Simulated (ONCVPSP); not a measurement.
# thorium (Th): ONCV pseudisation with PBE, scalar-relativistic reference atom.

thorium, optimised norm-conserving Vanderbilt (ONCV), made with ONCVPSP 4.0.1 (PBE, scalar-relativistic). Core [Xe] 4f14 5d10, reference 6s2 6p6 6d2 7s0.5 (charge +1.5). Waves: 6s+7s: rc 2.20 bohr, ncon 4, nbas 8, qcut 5.3 1/bohr, 3 projectors, debl 3.1 Ha; 6p: rc 3.00 bohr, ncon 4, nbas 8, qcut 5.2 1/bohr, 2 projectors, debl 3.4 Ha; 6d: rc 3.50 bohr, ncon 4, nbas 9, qcut 3.5 1/bohr, 1 projector; f scattering state at 0.21 Ha: rc 3.45 bohr, ncon 3, nbas 6, qcut 3.6 1/bohr, 2 projectors, debl 2.6 Ha. Local part: polynomial inside 1.50 bohr (lpopt 3, dvloc0 1 Ha). Core correction: none.

In the p channel the program set the typed energies aside and used -1.200, 0.050 Ha. In the f channel the program set the typed energies aside and used -0.482, 2.118 Ha.

Poles of the logarithmic derivatives, all-electron (AE) and pseudo (PS). Narrow ghost or core levels that the grid stepped over were put in at their known energies. s: poles at -1.6, 4.3 (AE) and -1.6, 4.3 (PS) Ha. p: poles at -1.1, 1.8 (AE) and -1.1, 1.7, 3.0 (PS) Ha. d: poles at -3.7, -0.2, 1.9 (AE) and -0.2, 1.2, 2.8 (PS) Ha. f: poles at -0.5, 1.0, 3.5 (AE) and -0.4, 3.7 (PS) Ha. Test radii: s 2.23, p 3.05, d 3.56, f 3.49 bohr.

- Cutoffs needed: 11 Ha and 13 Ha (the cutoffs (Ha) at which the residual kinetic energy of the hardest occupied pseudo-wave falls to 1 and 0.1 mHa per electron) The cutoffs count occupied waves only; projector 2 of the f channel, the hardest unoccupied one, needs 32 Ha at the loose tolerance.
- Ghost test: no bound ghost flagged; GHOST(+) flagged for f at 56.9 eV, s at 88.7 eV
- Largest excitation error: +3.3 meV (all-electron minus pseudo) for 6s2 6p6 6d2 7s2, out of 4 test configurations

The ONCVPSP run behind this took 4.5 s of wall time on one thread (processor not recorded).
